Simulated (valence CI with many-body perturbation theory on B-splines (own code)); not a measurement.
**Lv⁴⁴⁺: magnetic and hyperfine properties of the levels**

Computed by relativistic CI+MBPT: four valence electrons over a frozen Dirac-Fock core [Xe] 4f14, radial functions for each j: 9 s, 9 p, 10 d, 8 f, 5 g, 3 h, 1 i, with the one-electron correlation potential Σ1, the two-electron term Σ2, the three-electron term Σ3, Breit, model QED; selected CI, second order for the rest (own B-spline code, finite nucleus).

The last digits are not significant, and no measured levels were compared; by estimate large intervals hold to a few tenths of a per cent, small ones and those within an open d or f shell to about a per cent. The list stops below the first excitations out of the core. Only levels of the ground parity were solved; by the run's estimate the other parity begins above the list, which can be wrong where configurations are misplaced. The start configuration was taken from a lighter ion of the sequence.

A/g_I is the dipole constant over the nuclear g factor μ/I (μ in nuclear magnetons, uniformly magnetised nucleus), B/Q the quadrupole constant per barn. Both hold the static response of the core; the bare values leave it out. Large factors of s and p1/2 electrons are usually good to 5 to 10 %; those of open d and f shells near neutrality can be off by tens of per cent, and small factors of p3/2, d and f electrons come from cancelling terms and can be off by a factor of two or in sign, in half-filled shells by more. B is blank for J = 1/2, where it vanishes, and for nearly pure S terms. Energies count from the lowest level. Levels with J = 0 are left out.

Levels are named by their leading jj configuration (3d3/2^4 stands for four electrons in 3d with j = 3/2), which in mixed levels can hold well under half, so a name can repeat and another be missing. Letters in brackets count levels of one name in rising energy.

```
                    Level  E (eV)      g  A/g_I (MHz)  A/g_I bare  B/Q (MHz/b)  B/Q bare
      (5d3/2^3 5d5/2) J=1   46.62  1.497       -12500       -6450         7530      6510
      (5d3/2^3 5d5/2) J=4   51.15  1.053        24200       27700        -4090     -5780
      (5d3/2^3 5d5/2) J=2   52.22  1.173        14300       18600        38600     35600
      (5d3/2^3 5d5/2) J=3   53.21  1.093        21100       25000        29500     26500
(5d3/2^2 5d5/2^2) J=2 [a]   96.11  1.353        -2180        2390        16300     15000
(5d3/2^2 5d5/2^2) J=4 [a]   97.73  1.135        17500       21600       -17500    -17400
(5d3/2^2 5d5/2^2) J=3 [a]   98.11  1.200        11700       15900         5730      5060
    (5d3/2^2 5d5/2^2) J=5   99.67  1.086        21000       24500        24200     21500
    (5d3/2^2 5d5/2^2) J=6  101.03  1.067        22900       26400        31400     27900
    (5d3/2^2 5d5/2^2) J=1  101.23  1.027        27100       30900         6410      5590
(5d3/2^2 5d5/2^2) J=3 [b]  102.07  1.042        25600       29300         4330      3890
(5d3/2^2 5d5/2^2) J=4 [b]  102.80  1.036        25100       28300        -2890     -1910
(5d3/2^2 5d5/2^2) J=2 [b]  103.12  1.067        22800       26300        18200     16700
(5d3/2^2 5d5/2^2) J=2 [c]  107.39  0.960        32400       35600        -6810     -6670
(5d3/2^2 5d5/2^2) J=4 [c]  109.06  1.171        14400       18700        47800     43600
(5d3/2^2 5d5/2^2) J=2 [d]  113.54  1.078        22500       26400       -24100    -21700
```

Cost: the run behind this took 2.3 min (wall time) on one thread of Arm Neoverse V1. The host was shared, so the time is rough.
